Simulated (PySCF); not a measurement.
Molecule: SMILES [SiH3]C[Si@H](P)Cl, CH8ClPSi2.

Molfile (atoms numbered from 1):
```
CH8ClPSi2
     RDKit          3D

 13 12  0  0  0  0  0  0  0  0999 V2000
    0.2698    0.7253    1.3749 Si  0  0  0  0  0  4  0  0  0  0  0  0
    1.1393    2.1531    0.5013 C   0  0  0  0  0  0  0  0  0  0  0  0
    2.9846    2.2955    0.7613 Si  0  0  2  0  0  4  0  0  0  0  0  0
    4.0291    0.5112   -0.1371 P   0  0  0  0  0  0  0  0  0  0  0  0
    3.3478    2.4887    2.8031 Cl  0  0  0  0  0  0  0  0  0  0  0  0
   -1.1799    0.7140    1.0123 H   0  0  0  0  0  0  0  0  0  0  0  0
    0.4004    0.8572    2.8550 H   0  0  0  0  0  0  0  0  0  0  0  0
    0.8742   -0.5755    0.9516 H   0  0  0  0  0  0  0  0  0  0  0  0
    0.6714    3.0986    0.8262 H   0  0  0  0  0  0  0  0  0  0  0  0
    0.9666    2.0624   -0.5860 H   0  0  0  0  0  0  0  0  0  0  0  0
    3.5344    3.5183    0.1079 H   0  0  0  0  0  0  0  0  0  0  0  0
    3.6614   -0.3618    0.9312 H   0  0  0  0  0  0  0  0  0  0  0  0
    5.2880    0.8526    0.4436 H   0  0  0  0  0  0  0  0  0  0  0  0
  1  2  1  0
  2  3  1  0
  3  4  1  0
  3  5  1  0
  1  6  1  0
  1  7  1  0
  1  8  1  0
  2  9  1  0
  2 10  1  0
  3 11  1  6
  4 12  1  0
  4 13  1  0
M  END
```

Spin–spin couplings on one PBE0-D3(BJ)/def2-SVP geometry, PySCF 2.14, gas phase, non-relativistic, equivalent pairs averaged (spin–dipole term only in couplings to heteroatoms); isotopes ²⁹Si, ¹H, ³¹P, ¹³C; basis pcJ-1.

How do the couplings (Hz) change with the functional? Times are CPU seconds on 1 thread of an Arm Neoverse V1, shared host.

Answers


| functional | functions | ¹J(Si3,H11) | ¹J(P4,H12) | ¹J(Si1,H6) | ¹J(C2,H9) | ¹J(C2,H10) | ¹J(C2,Si3) | ¹J(Si1,C2) | core-s |
| --- | --- | --- | --- | --- | --- | --- | --- | --- | --- |
| HF | 231 | -288.5 | 262.3 | -251.3 | 149.9 | 148.0 | -91.6 | -83.0 | 46 |
| LDA | 231 | -213.5 | 134.5 | -175.1 | 102.1 | 100.5 | -26.2 | -24.9 | 23 |
| PBE | 231 | -228.9 | 137.1 | -194.0 | 118.9 | 116.9 | -35.5 | -33.7 | 36 |
| KT2 | 231 | -261.6 | 180.5 | -221.5 | 126.0 | 123.7 | -30.8 | -30.3 | 39 |
| PBE0 | 231 | -238.3 | 159.2 | -201.7 | 121.6 | 119.8 | -45.4 | -41.8 | 54 |
| B97-2 | 231 | -245.1 | 195.8 | -212.7 | 115.6 | 113.9 | -53.1 | -50.5 | 53 |
| BHandHLYP | 231 | -265.8 | 206.9 | -228.3 | 137.0 | 135.1 | -59.7 | -54.7 | 60 |
| CAM-B3LYP | 231 | -249.7 | 165.2 | -211.9 | 126.1 | 124.3 | -48.4 | -44.3 | 77 |
